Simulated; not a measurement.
`NC#CC[SiH3]` + H₂ → `C#CC[SiH3]` + NH₃ at 600 K and 1 bar (hydrogenolysis of a C–N bond).

Gas-phase electronic energies from the program, PBE0-D4/def2-TZVP geometries. CCSD(T)/CBS adds triple-zeta CCSD(T) − MP2 to the extrapolated MP2 energy (def2 sets, frozen cores). This one scheme is used for every species. One conformer a species, not always the lowest.

| species | CCSD(T)/CBS energy (Eh) | H − E (kJ/mol) | S (J/(mol·K)) |
| --- | --- | --- | --- |
| `NC#CC[SiH3]` | -462.07392 | 299.6 | 452.1 |
| H₂ | -1.17544 | 43.9 | 150.8 |
| `C#CC[SiH3]` | -406.77430 | 241.5 | 394.7 |
| NH₃ | -56.50880 | 112.4 | 219.5 |

H − E and S are ideal-gas, rigid-rotor, harmonic terms from PBE0-D4/def2-TZVP, for one conformer and one mirror image of each species. For small species the MP2-based limit differs from directly extrapolated CCSD(T) by up to some mEh (0.8 for H₂); such offsets cancel only in part. 1 Eh = 2625.50 kJ/mol, R = 8.31446 J/(mol·K).

Problem. By hand: ΔE, ΔH, ΔS and ΔG.

Solution. ΔE = (-406.77430) + (-56.50880) − (-462.07392) − (-1.17544) = -0.03374 Eh = -88.6 kJ/mol. Δ(H − E) = 241.5 + 112.4 − 299.6 − 43.9 = 10.4, so ΔH = -78.2 kJ/mol. ΔS = 394.7 + 219.5 − 452.1 − 150.8 = 11.3 J/(mol·K). ΔG = -78.2 − 600 × (11.3)/1000 = -85.0 kJ/mol.

Problem. By hand: the equilibrium constant, and the temperature at which ΔG would vanish if ΔH and ΔS stayed fixed.

Solution. log₁₀ K = −ΔG/(RT ln 10) = 7.4. ΔH and −TΔS have one sign here, so there is no such temperature.

The number of gas molecules stays the same, so ΔS is small and ΔH decides. A doubt of 5 kJ/mol in ΔE shifts log₁₀ K by 0.4 here. Other conformers and mirror images would add mixing entropy, several J/(mol·K) or more a flexible species. These are equilibria of isolated gas molecules and say nothing of rates. Largest T1 diagnostic: 0.012 (customary marks: 0.02 for closed shells, 0.045 for open ones).

ΔS is within the doubt of such terms, so its sign, and with it that verdict, could turn.

Wall times of runs on species here (2 to 12 atoms): PBE0-D4/def2-TZVP relaxation (4 runs), 0.15 to 25 s each; PBE0-D4/def2-TZVP vibrational analysis (4 runs), 0.15 s to 2.2 min each. They ran on 2 to 4 threads of various AMD EPYC processors (where recorded). Some hosts were shared with other jobs. The program was a development build.
